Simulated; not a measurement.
Reaction (ligand exchange at a Ge–N bond): `C=[N][GeH]1[CH2][O]1` + HCl → `[Cl][GeH]1[CH2][O]1` + `C=N`

Isolated molecules relaxed with PBE0-D4/def2-TZVP; ΔE leaves out vibrations. CBS: MP2 limit from def2 TZ/QZ plus the TZ coupled-cluster correction, frozen cores. This one scheme is used for every species. DFT in def2-TZVPP. For Ge outer-core shells are correlated without core-valence functions, which leaves a few kJ/mol of doubt a bond. Scalar relativity is left out up to krypton. One conformer a species, not always the lowest.

```csv
level,ΔE (kJ/mol)
PBE0,-67.8
CCSD/def2-TZVPP,-60.9
```

Task: What does CCSD(T)/CBS give? (Estimate.)

Result: The calculation gave: -60.3 kJ/mol. The listed levels differ from it by -7.5, -0.6 kJ/mol.

Largest T1 diagnostic among the species: 0.015.

In def2-TZVPP, CCSD(T) changes the Hartree–Fock value by +14.5 kJ/mol (the triples alone add +2.0 kJ/mol) and MP2 changes it by +15.2 kJ/mol. The D4 term adds +4.4 kJ/mol with B3LYP and +2.5 kJ/mol with PBE0; it sums over pairs of atoms, weighted by their polarisabilities, and B3LYP, whose exchange is more repulsive, gets the larger term.

B3LYP here is the variant with VWN-RPA as its local correlation; programs differ in this.

CCSD(T)/CBS has its own doubt, a few kJ/mol and more with outer-core shells, so smaller differences from it don't rank the levels.

Wall-clock times of runs on species here (2 to 10 atoms): PBE0-D4/def2-TZVPP single point (4 runs), 0.2 to 2 s each; CCSD(T)/def2-TZVPP single point (4 runs), 0.25 s to 1.8 min each. They ran on 2 to 4 threads of AMD EPYC 9R45 or Intel Xeon Platinum 8488C (where recorded). Some hosts were shared with other jobs. The program was a development build.
